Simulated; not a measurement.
Question: The mean radii <r> (bohr) of the occupied orbitals of an atom or ion are listed with their occupations. Calculated with a radial shooting solver on a logarithmic mesh with Libxc functionals: scalar-relativistic Kohn-Sham, BLYP, spin-polarised, spherical densities, finite nucleus; Fermi nuclear charge, rms radius of each element as measured or else 0.836 A^(1/3) + 0.57 fm.

orbital  occ.      <r>
1s up       1  0.01529
1s down     1  0.01529
2s up       1  0.06431
2s down     1  0.06431
2p up       3  0.05882
2p down     3  0.05882
3s up       1   0.1659
3s down     1   0.1659
3p up       3   0.1685
3p down     3   0.1685
3d up       5   0.1528
3d down     5   0.1528
4s up       1   0.3633
4s down     1   0.3633
4p up       3   0.3884
4p down     3   0.3883
4d up       5   0.4063
4d down     5   0.4062
4f up       7   0.4173
4f down     7   0.4169
5s up       1   0.7847
5s down     1   0.7848
5p up       3   0.8870
5p down     2   0.8875
5d up       5    1.094
5d down     5    1.094
6s up       1    1.835
6s down     1    1.832
6p up       3    2.267
6p down     1    2.290

Name the element and its charge. Open shells, if any, are filled with parallel spins first.

Answer: Z = 85, astatine, charge +2: At2+ in [Kr] 4d10 4f14 5s2 5p5 5d10 6s2 6p4. The 1s radius gives Z: for a bare nucleus <r> = (2 gamma + 1)/(2Z) with gamma = sqrt(1 - (Z/c)^2), 0.01511 bohr for Z = 85, and screening makes it slightly larger (0.01529 here). The occupations add up to 83, and the charge is Z minus that.

The calculation behind this took 0.23 s of wall time on one thread (processor not recorded).
